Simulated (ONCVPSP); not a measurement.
# selenium (Se): variants of one ONCV potential

Base potential:

Se, optimised norm-conserving Vanderbilt (ONCV), made with ONCVPSP 4.0.1 (LDA (Perdew-Wang 92), scalar-relativistic). Core [Ne] 3s2, reference 3p6 3d10 4s2 4p4. Waves: 4s: rc 1.55 bohr, ncon 4, nbas 8, qcut 4.2 1/bohr, 2 projectors, debl 2.2 Ha; 3p+4p: rc 0.95 bohr, ncon 5, nbas 8, qcut 14.4 1/bohr, 2 projectors; 3d: rc 0.95 bohr, ncon 4, nbas 9, qcut 19.7 1/bohr, 2 projectors, debl 2.9 Ha; f scattering state at 0.18 Ha: rc 1.30 bohr, ncon 3, nbas 7, qcut 7.8 1/bohr, 3 projectors, debl 1.2 Ha. Local part: polynomial inside 0.75 bohr (lpopt 5, dvloc0 -1 Ha). Core correction: none.

Cutoffs, loose and tight: the cutoffs (Ha) at which the residual kinetic energy of the hardest occupied pseudo-wave falls to 1 and 0.1 mHa per electron. They do not see the model core or the augmentation charge, which bear on the density cutoff. Test errors are all-electron minus pseudo excitation energies from the reference, over the configurations 3p6 3d10 4s2 4p3; 3p6 3d10 4s2 4p2; 3p6 3d10 4s2 4p1; 3p6 3d10 4s2 4p3.5. A dash means not determined; rows that change the core or the reference have their own tests.

A true bound ghost makes a file unfit for plane-wave use even where its test errors are small: the radial tests pick states by their node count and pass the ghost by.

```csv
change,outcome,"cutoff, loose","cutoff, tight",bound ghosts,GHOST(+) flags above zero,largest test error (meV)
base,generated,138 Ha,154 Ha,"s, f",none,-13
s: qcut 5.9; p: qcut 20.4; d: qcut 27.8; f: qcut 11,"failed: ERROR pspot: first pseudo wave function has node, program will stop",–,–,–,–,–
functional PW91,generated,138 Ha,154 Ha,"s, f",none,-16
"f: rc 0.95, qcut 10.7, nproj 0; local potential the f channel",generated,138 Ha,154 Ha,none,s,-7.1
"all radii scaled by about 0.77 (s 1.20, p 0.74, d 0.74, f 1.00 bohr); local potential polynomial inside 0.58 bohr (lpopt 5, dvloc0 -1 Ha)","failed: optimize: ERROR ps0norm > uunorm, code will stop",–,–,–,–,–
f: qcut 11.1,generated,138 Ha,154 Ha,s,none,-13
```

Problem. What comes out with this change to the base: reference 3p6 3d10 4s2 4p3.5?

Solution. outcome: generated; cutoff, loose: 138 Ha; cutoff, tight: 154 Ha; bound ghosts: s, f; GHOST(+) flags above zero: none; largest test error (meV): -8.7.

Problem. What comes out with this change to the base: core [Ar] 3d10, valence charge 6; reference 4s2 4p3; waves now 4s: rc 1.25 bohr, ncon 4, nbas 7, qcut 5.7 1/bohr, 2 projectors, debl 2.2 Ha; 4p: rc 1.25 bohr, ncon 5, nbas 10, qcut 7.5 1/bohr, local; d scattering state at 0.25 Ha: rc 1.55 bohr, ncon 4, nbas 8, qcut 5.2 1/bohr, 2 projectors, debl 3.5 Ha; local potential the p channel?

Solution. outcome: generated; cutoff, loose: 168 Ha; cutoff, tight: 214 Ha; bound ghosts: s; GHOST(+) flags above zero: d; largest test error (meV): +45.

Time and hardware: 8 timed runs behind this (2 unconverged or failed) lasted 0.16 to 4.2 s of wall time each (median 3.6 s), on one thread (processor not recorded).
